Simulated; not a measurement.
Trial structure: [InH3F]−, start shape: square pyramidal with the centre at the apex.

```xyz
5

In    -0.0478     0.0000     0.6156
F      1.7818     0.0000    -0.2375
H     -0.0478     1.5906    -0.1260
H     -1.6384     0.0000    -0.1260
H     -0.0478    -1.5906    -0.1260
```
Charge -1, spin multiplicity 1.

**Question.** Describe the outcome of relaxing it with PBE/def2-TZVPD with def2 ECPs, restricted.

**Answer.** After 10 energy evaluations the energy has fallen by 75.9 kcal/mol and the intended bonds are there, in a shape that is tetrahedral. The end point (C3v): minimum.

Final distances In1–F2 2.084 Å, In1–H3 1.786 Å, In1–H4 1.786 Å, In1–H5 1.786 Å; angles at In1 105, 105, 105, 114, 114, 114°.

Bonds are judged by distance (1.2 times the sum of covalent radii, 1.32 for bridging hydrogen, 1.5 where pieces are held stiffly; atoms across a flat four-ring of two O, N, S or halogen bridges, and doubly bridged s-block atoms, are not joined).
